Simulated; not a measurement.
An input meant for ZrMeF3 (CH3F3Zr) (charge 0, singlet; atoms displaced at random, 0.15 Å in each coordinate).

```yaml
crystal:
  periodic: [false, false, false]
  atoms:
    - {symbol: Zr, position_ang: [0.063511, 0.169189, -0.713741]}
    - {symbol: C, position_ang: [-0.216732, 0.185432, 0.923750]}
    - {symbol: H, position_ang: [-0.534107, 0.056380, 1.259836]}
    - {symbol: H, position_ang: [0.363194, 0.628570, 1.128793]}
    - {symbol: H, position_ang: [0.356585, -0.439289, 0.883874]}
    - {symbol: F, position_ang: [1.242760, -0.178248, -0.848083]}
    - {symbol: F, position_ang: [-0.674169, 1.193633, -1.394622]}
    - {symbol: F, position_ang: [-0.583636, -0.917774, -0.857257]}
basis:
  gaussian: {orbitals: STO-3G, nuclear_model: gaussian}
hamiltonian: {xc: {name: revPBE0}, dispersion: d4, pseudopotentials: {relativity: none}}
scf: {omitted_lower_state_checks: [starts]}
```

```sh
$ dft run in.yaml --threads 4 --pin off --events-out ev --progress --plain --max-ram 3916MiB
```

Shortened log:

```
Functional definition: revPBE0
667 factors; integrals over basis functions are off by at most 5.6e-5 eV
mean field evaluation 1: about -104374.8945 eV, gradient 3.1e1 eV
mean field evaluation 2: about -104374.2537 eV, gradient 3.6e1 eV
mean field evaluation 4: about -104377.4887 eV, gradient 1.6e0 eV
mean field evaluation 8: about -104377.4986 eV, gradient 7.6e-2 eV
mean field -104377.49856669 eV, -3835.8023227163 hartree, gradient 1.3e-5 eV, S^2 0.000000; 0 other end points of the search recorded, 0 dependent functions left out
reference -104377.49858483 eV, -3835.8023233829 hartree; 38, 38 occupied and 12, 12 virtual orbitals, 667 factors
Total energy: -104377.88574429 eV, -3835.8165512305 hartree
Checks for a lower state left out: starts
```

Question: Something in this input is off. What?

Answer: The geometry is squeezed to about two thirds of its size. Self-consistency was reached. The result belongs to that input, not to the species as meant.

Cost: the run behind this (8 atoms in its input) needed 0.7 s of wall time on 4 threads of Arm Neoverse V2. The host was shared, so the time is rough. The program was a development build.
